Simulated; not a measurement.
Program: an electronic-structure code. Geometries: PBE0-D4/def2-TZVP. ΔE: electronic, gas phase. CCSD(T)/CBS adds triple-zeta CCSD(T) − MP2 to the extrapolated MP2 energy (def2 sets, frozen cores). Functionals use def2-TZVPP. One conformer a species, not always the lowest.

Reaction (isomerisation): `C=COC[SiH3]` → `C1CO[SiH2]C1`

`C=COC[SiH3]`:

Cartesian coordinates in Å:
```
C 1.477 1.235 -1.371
C 1.658 0.635 -0.199
O 0.756 -0.055 0.526
C -0.549 -0.164 -0.013
Si -1.608 -1.172 1.181
H 2.312 1.751 -1.823
H 0.535 1.237 -1.902
H 2.614 0.650 0.313
H -0.985 0.834 -0.163
H -0.515 -0.650 -0.998
H -2.973 -1.275 0.599
H -1.684 -0.494 2.500
H -1.039 -2.532 1.351
```

`C1CO[SiH2]C1`:

```xyz
13

C    -1.057    0.382    0.110
C    -0.222    0.156    1.368
O     0.781   -0.811    1.087
Si    1.186   -0.835   -0.522
C    -0.096    0.418   -1.088
H    -1.655    1.293    0.197
H    -1.753   -0.455   -0.006
H     0.255    1.092    1.687
H    -0.831   -0.211    2.199
H     2.597   -0.415   -0.734
H     1.018   -2.204   -1.077
H     0.367    1.404   -1.191
H    -0.592    0.186   -2.031
```

```csv
level,ΔE (kcal/mol),difference from CCSD(T)/CBS
BLYP-D4,-46.2,8.7
r2SCAN-D4,-53.5,1.4
ωB97X-V,-55.4,-0.5
PBE-QIDH,-58.5,-3.6
BLYP,-44.3,10.6
PBE0,-54.5,0.4
RPA@PBE/def2-TZVPP,-52.5,2.4
CCSD(T)/def2-SVP,-49.5,5.4
MP2/def2-TZVPP,-57.7,-2.8
CCSD/def2-TZVPP,-54.9,0.0
CCSD(T)/CBS,-54.9,0
```

Largest T1 diagnostic among the species: 0.013.

Leaving LDA and LC-ωPBE aside and taking each functional with its dispersion term where it has one, the values spread over 12.3 kcal/mol, from PBE-QIDH to BLYP-D4. LDA lies −4.9 kcal/mol from PBE without D4. From r2SCAN to r2SCAN0 (25 % exact exchange), in def2-TZVPP and without D4, ΔE moves by −3.1 kcal/mol.

CCSD(T)/CBS has its own doubt, a few kJ/mol and more with outer-core shells, so smaller differences from it don't rank the levels.

Wall-clock times of runs on species here (13 atoms): BLYP-D4/def2-TZVPP single point (2 runs), 2.4 to 3.5 s each; PBE0-D4/def2-TZVPP single point (2 runs), 3.6 to 4.8 s each; r2SCAN-D4/def2-TZVPP single point (2 runs), 5.5 to 6.5 s each; wB97X-V/def2-TZVPP single point (2 runs), 9 to 9.5 s each; PBE0-D4/def2-TZVP relaxation (2 runs), 19 to 30 s each; CCSD(T)/def2-TZVPP single point (2 runs), 3.5 to 3.9 min each. They ran on 4 threads of Arm Neoverse V1 or Arm Neoverse V2. The hosts were shared, and the program was a development build.
